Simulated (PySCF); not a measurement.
Computed with PySCF 2.14.0 with B3LYP-D3(BJ)/def2-SVP. Isolated molecules, 0 K electronic values unless said otherwise. B3LYP has the VWN-RPA correlation part, as in Gaussian. Delta-SCF ions had no search for a lower state. 

Reference species: twistane `C1CC2CC3CCC2CC13` (neutral, multiplicity 1).

```json
{
  "S1 oscillator strength": "0.001",
  "vertical ionisation energy (Delta-SCF)": "9.22 eV",
  "LUMO": "1.14 eV",
  "HOMO": "-7.36 eV"
}
```

After one change: the S1 oscillator strength is nearly the same; the vertical ionisation energy (Delta-SCF) rises by 0.40 eV; the LUMO falls by 0.91 eV; the HOMO goes up by 0.18 eV.

Task: What was changed between the two runs? The new species is one of these.
A) diboryne with two imidazolylidenes `[B-](#[B-]c1[nH]cc[nH+]1)c1[nH]cc[nH+]1`
B) [1.1.1]propellane `C1C23CC12C3`
C) pentasila[1.1.1]propellane `[SiH2]1[Si]23[SiH2][Si]12[SiH2]3`
D) disilyne with silyl groups `[SiH3][Si]#[Si][SiH3]`

Result: B, [1.1.1]propellane `C1C23CC12C3`
